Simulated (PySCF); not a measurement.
Labels have come off several samples. The candidates:

A. SMILES C=CC(=C)C(=O)C(F)(F)F
B. `CC(C)(C)CCF`
C. SMILES C#C[C@]12C=C[C@]3(C)[C@H]1[C@@H]32

Spectrum 1. ¹³C{¹H} NMR (computed): δ 84.7 (CH2), 47.7 (CH2), 31.6 (CH3), 30.8 (C).

Spectrum 2. ¹³C{¹H} NMR (computed): δ 146.0 (CH), 143.3 (CH), 85.5 (C), 73.6 (CH), 65.7 (CH), 46.0 (C), 36.9 (C), 14.4 (CH3).

Spectrum 3. ¹³C{¹H} NMR (computed): δ 187.3 (C), 149.7 (CH2), 140.8 (C), 140.4 (CH), 132.9 (CH2), 125.8 (C).

Calculated, not measured (PySCF 2.14.0 with density-fitted response routines): geometry: GFN2-xTB, σ from GIAO-PBE0/pcSseg-1. In vacuum, equivalent nuclei averaged, no relativistic terms, single conformer.

References, each an isolated molecule treated in the same way: ¹³C (186.93 ppm) vs TMS. Splittings of carbon signals by F and P are missing where no couplings were computed. Shifts are as computed. Against solution values, carbons near 30 ppm lie about +3 ppm off and those near 130 ppm about +5 ppm. Of 1211 compounds with measured shifts, 218 miss one by over three times the rms of a fit or turn the order of signals round; such compounds aren't used in these exercises.

Problem. Match each spectrum to its structure.

Solution. 1–B, 2–C, 3–A.

- Spectrum 1 (B): 4 ¹³C signals; δC 84.7 is an sp3 CH2 bonded to F; δC 47.7 is an sp3 CH2.
- Spectrum 2 (C): 8 ¹³C signals; δC 146.0 is an alkene CH; δC 143.3 is an alkene CH.
- Spectrum 3 (A): 6 ¹³C signals; δC 187.3 is a ketone carbonyl carbon; δC 149.7 is a β carbon of a C=C–C=O unit.

Timing: 3 timed runs behind this (PBE0/pcSseg-1 NMR shielding; inputs of 15 to 20 atoms) needed 29 to 32 s of wall time each, on one thread (processor not recorded).
